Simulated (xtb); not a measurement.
Someone meant to run GFN2-xTB (xtb 6.7.1) on C2H5O2, charge +1, singlet, at a GFN2-xTB geometry, atoms displaced at random by about 0.06 Å a coordinate.

The xtb input:
```
$ xtb mol.xyz --gfn 2 --chrg 1 --uhf 0 --opt --alpb chh2cl2 --json

# file mol.xyz
9

C     -0.16051712     0.01859667     0.03652274
O      0.13771989     1.32054767    -0.11194882
O     -1.35308818    -0.35644871     0.05706711
H     -1.99570803     0.27971468     0.00279775
C      1.04803148    -0.97304780     0.04723429
H      2.05986362    -0.55541811    -0.07043687
H      0.98047335    -1.70318175     0.91287599
H      1.02410622    -1.52239455    -0.79293377
H      0.98042774     1.52503209    -0.17260633
```

What the program printed (banner, timings and long lists left out):

```
   ID    Z sym.   atoms
    1    6 C      1, 5
    2    8 O      2, 3
    3    1 H      4, 6-9

           -------------------------------------------------
          |                Calculation Setup                |
           -------------------------------------------------

########################################################################
[ERROR] Program stopped due to fatal error
-2- Could not setup defaults
-1- solv_model_loadInternalParam: solvent: 'chh2cl2' is not parametrized
########################################################################
```

**Question.** Diagnose this run.

**Answer.** The solvent name is misspelt. The program stops before any SCF cycle: `-1- solv_model_loadInternalParam: solvent: 'chh2cl2' is not parametrized`. Mend: a solvent from the ALPB list, or none as in the mended run.
```diff
-$ xtb mol.xyz --gfn 2 --chrg 1 --uhf 0 --opt --alpb chh2cl2 --json
+$ xtb mol.xyz --gfn 2 --chrg 1 --uhf 0 --opt --json
```
The mended run converges to -14.51051 Eh.
